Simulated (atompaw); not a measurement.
Plane-wave convergence, PAW (atompaw) potential for titanium (Ti)

atompaw 4.2.0.5 input, output lines left out:

```
Ti 22
GGA-PBE scalarrelativistic loggrid 1500 logderivrange -7 5 301
4 4 3 0 0 0
4 1 0
3 2 2
0 0 0
c
c
v
v
c
v
v
v
3
2.30 1.85 1.90 2.15
n
n
y
1.65
n
y
0.2
y
2.55
n
bloechl gaussian
4 -0.5 troulliermartins
```

The pseudo-atom Hamiltonian at the reference potential is diagonalised in spherical Bessel functions j_l(qr) that vanish at 20 bohr, with q² up to the cutoff. All-electron valence levels (Ry): 3s -4.6035, 4s -0.3283, 3p -2.8562, 4p -0.1078, 3d -0.3130.

Task: How do the lowest levels (Ry) of each channel move with the cutoff, and are there ghosts?

Result:

| cutoff (Ry) | s #1 | s #2 | p #1 | p #2 | d #1 | f #1 | Σ f·Δε (mRy) |
| --- | --- | --- | --- | --- | --- | --- | --- |
| 8 | -4.2745 | -0.2949 | -2.1568 | -0.0631 | -0.0084 | 0.1040 | 5530.5 |
| 10 | -4.4380 | -0.3098 | -2.3933 | -0.0736 | -0.0603 | 0.1040 | 3651.2 |
| 15 | -4.5748 | -0.3239 | -2.7278 | -0.0936 | -0.1830 | 0.1040 | 1096.7 |
| 18 | -4.5982 | -0.3271 | -2.7892 | -0.0990 | -0.2484 | 0.1040 | 544.4 |
| 21 | -4.6016 | -0.3279 | -2.8247 | -0.1028 | -0.2761 | 0.1040 | 267.4 |
| 30 | -4.6022 | -0.3282 | -2.8549 | -0.1073 | -0.3069 | 0.1040 | 23.0 |
| 35 | -4.6026 | -0.3282 | -2.8560 | -0.1077 | -0.3116 | 0.1040 | 6.1 |
| 40 | -4.6031 | -0.3282 | -2.8561 | -0.1077 | -0.3128 | 0.1040 | 2.3 |
| 45 | -4.6033 | -0.3283 | -2.8561 | -0.1077 | -0.3130 | 0.1040 | 1.4 |
| 55 | -4.6035 | -0.3283 | -2.8562 | -0.1077 | -0.3130 | 0.1040 | 0.5 |
| 60 | -4.6035 | -0.3283 | -2.8562 | -0.1077 | -0.3130 | 0.1040 | 0.2 |
| 400 | -4.6035 | -0.3283 | -2.8562 | -0.1077 | -0.3130 | 0.1040 | 0.0 |

Result: no extra level below or beside the all-electron valence levels (s, p, d, f tested); 10 mRy is reached at 35 Ry and 1 mRy at 50 Ry.

The atompaw run behind this took 3.8 s of wall time on one thread (processor not recorded).
